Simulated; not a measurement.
```yaml
crystal:
  periodic: [false, false, false]
  atoms:
    - {symbol: O, position_ang: [1.352428, -1.646911, -1.376491]}
    - {symbol: C, position_ang: [0.712875, -0.768449, -0.922282]}
    - {symbol: C, position_ang: [0.289592, -0.648586, 0.566470]}
    - {symbol: C, position_ang: [-0.618028, 0.569437, 0.678718]}
    - {symbol: Al, position_ang: [-0.245546, 0.958480, -1.246244]}
    - {symbol: H, position_ang: [-0.236978, -1.588937, 0.840509]}
    - {symbol: H, position_ang: [1.193651, -0.620812, 1.229112]}
    - {symbol: H, position_ang: [-1.625477, 0.410494, 0.981563]}
    - {symbol: H, position_ang: [-0.205637, 1.256155, 1.330679]}
    - {symbol: H, position_ang: [-0.640074, 2.067023, -2.375631]}
basis:
  gaussian: {orbitals: def2-mTZVP, final_grid: {core_spheres: 5, valence_spheres: 4, degree: 11}}
total_charge: 1
magnetization: {spin_polarized: true, initial_magnetization: 7}
hamiltonian: {xc: {name: wPBEh}}
accuracy: high
scf: {lower_state_search: full}
```

```sh
$ dft run in.yaml --threads 2 --pin off --events-out ev --progress --plain --max-ram 4352MiB
```

Shortened log:

```
Functional definition: wPBEh
2473 factors; integrals over basis functions are off by at most 3.7e-9 eV
124 factors; integrals over basis functions are off by at most 1.5e-9 eV
mean field evaluation 1: about -11777.8569 eV, gradient 6.1e1 eV
mean field evaluation 2: about -11777.9218 eV, gradient 6.1e1 eV
mean field evaluation 4: about -11790.3552 eV, gradient 4.3e1 eV
mean field evaluation 8: about -11802.7345 eV, gradient 4.3e0 eV
mean field evaluation 16: about -11802.8899 eV, gradient 5.1e-2 eV
mean field evaluation 32: about -11802.8902 eV, gradient 9.4e-5 eV
mean field -11802.89016319 eV, -433.7482132110 hartree, gradient 9.5e-8 eV, S^2 15.760231; 10 other end points of the search recorded, 0 dependent functions left out
reference -11802.89016904 eV, -433.7482134260 hartree; 25, 18 occupied and 93, 100 virtual orbitals, 2473 factors
Total energy: -11802.89016904 eV, -433.7482134260 hartree
```

In this input the spin is set far too high for this molecule. The run converged. The result belongs to that input, not to the molecule as meant.
